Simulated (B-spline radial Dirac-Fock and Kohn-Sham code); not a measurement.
**Ra⁴⁺: non-radiative channels of the 4f5/2 vacancy**

System: radium as Ra⁴⁺, configuration [Xe] 4f14 5d10 6s2 6p4.

These are calculated numbers from a B-spline atomic structure program; the model is one-electron (LDA, Dirac) transition rates at Dirac-Fock energies. Kinetic energies are configuration averages from the vacuum level; the two-hole energies are estimated from single-hole states.

```
transition  kinetic energy (eV)  width (meV)  share (%)
   N6-O2P2                14.92         1.96        2.7
   N6-O2P3                22.35         3.94        5.3
   N6-O3P1                    –         2.94        4.0
   N6-O3P2                    –         1.79        2.4
   N6-O4O4                77.64         17.8       24.2
   N6-O4O5                83.17         26.1       35.4
   N6-O5O5                89.13         3.24        4.4
   N6-O4P2                142.2         4.06        5.5
   N6-O5P2                147.7         3.15        4.3
   N6-O4P3                149.6         3.09        4.2
```

A dash stands for an energy that rests on an unreliable hole state.

The listed channels hold 92 % of the non-radiative rate. Summed by principal shells, of 0.0737 eV in all: NOO 63.9 %, NOP 35.3 %, NPP 0.7 %.
